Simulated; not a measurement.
Exchange energies: the exact (Fock) value of the Kohn-Sham orbitals and density-functional approximations, as 100 (|E| - |E exact|)/|E exact|, negative where the magnitude is too small. Species: Pb4+ [Xe] 4f14 5d10; Ga3+ [Ar] 3d10; O6+ [He]. Calculated with a radial shooting solver on a logarithmic mesh with Libxc functionals: non-relativistic Kohn-Sham, exchange-only B88, spin-polarised, spherical densities, point nucleus. Every spin shell is full or empty, so the densities are truly spherical. Functionals are evaluated on that one density, not self-consistently.

functional,Pb4+,Ga3+,O6+
exact (hartree),-358.147,-72.7405,-4.76752
LDA,-3.79,-5.78,-14.13
B88,+0.04,+0.22,-0.66
PBE,-0.37,-0.28,-1.87
PBEsol,-1.81,-2.52,-6.16
RPBE,-0.25,+0.03,-0.18
PW91,+0.01,+0.16,-1.56
PW86,-0.43,+0.26,-0.09
SOGGA,-1.82,-2.55,-6.38
B86b,-0.03,+0.23,-0.91
EV93,-0.53,+0.34,+3.99
revTPSS,-0.92,-0.61,+0.09
SCAN,+0.03,+0.33,+0.11
r2SCAN,-0.20,+0.09,+0.11
Tao-Mo,-0.86,-0.47,+0.16
MVS,+0.07,+0.12,+0.13

Run times: 3 timed runs behind this took 0.06 to 0.29 s of wall time each, on one thread (processor not recorded).
